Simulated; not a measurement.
The aim was a calculation of H₃Al, charge +1, doublet, geometry from GFN2-xTB (such geometries of metal compounds can be far from the true shape) (a state made from the parent by changing its charge; the spin is typed, not shown lowest) with WB97X/cc-pVDZ run with an electronic-structure code.

Input for the program:
Input:
```yaml
crystal:
  periodic: [false, false, false]
  atoms:
    - {symbol: Al, position: [0.00000000, -0.00000000, 0.00000000]}
    - {symbol: H, position_ang: [0.66355791, -0.46988042, 1.38189317]}
    - {symbol: H, position_ang: [-0.28462750, 1.55554747, -0.26454621]}
    - {symbol: H, position_ang: [-0.37893041, -1.08566705, -1.11734696]}
basis:
  gaussian:
    orbitals: cc-pVDZ
hamiltonian:
  xc: {name: wB97X}
total_charge: 1
magnetization: {spin_polarized: true, initial_magnetization: 1}
```

What the program printed (banner, timings and long lists left out):

```
Error: invalid value for `crystal.atoms`: an atom of a molecule in open space has symbol and position_ang alone
```

Q: Find the mistake and give the fix.

A: position was typed without its unit. The program stops before any SCF cycle: `Error: invalid value for 'crystal.atoms': an atom of a molecule in open space has symbol and position_ang alone`. Mend: position_ang.
```diff
   atoms:
-    - {symbol: Al, position: [0.00000000, -0.00000000, 0.00000000]}
+    - {symbol: Al, position_ang: [0.00000000, -0.00000000, 0.00000000]}
```
The mended run converges to -243.76456 Eh.
